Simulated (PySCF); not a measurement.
C5H6O2, SMILES C#CCC1OCO1. The structure is a stationary point at PBE-D3(BJ)/def2-SVP. This is a generated structure with no PubChem entry under its InChIKey; it may be hypothetical. Other conformers were not sampled.

Level of theory: PBE-D3(BJ)/def2-SVP (PySCF).

Harmonic wavenumbers (cm⁻¹): 94, 100, 173, 304, 330, 359, 639, 658, 684, 802, 825, 907, 967, 988, 992, 1045, 1081, 1110, 1137, 1154, 1239, 1276, 1352, 1364, 1367, 1488, 2173, 2879, 2896, 2949, 2965, 3015, 3409. Rotational constants (GHz): 4.983, 2.115, 1.885; symmetry number 1.

Problem. Work out the zero-point energy and the ideal-gas rigid-rotor harmonic-oscillator thermochemistry at 298.15 K and 1 atm.

Solution. ZPE = ½ Σ hcν = ½ × 42722 cm⁻¹ = 255.53 kJ/mol. H − E(el) = 276.29 kJ/mol. Entropy in J/(mol K): translation 165.94, rotation 113.74, vibration 65.14, total 344.82. G − E(el) = 173.48 kJ/mol. Cp = 110.46 J/(mol K). Modes under 150 cm⁻¹ make the vibrational entropy uncertain.
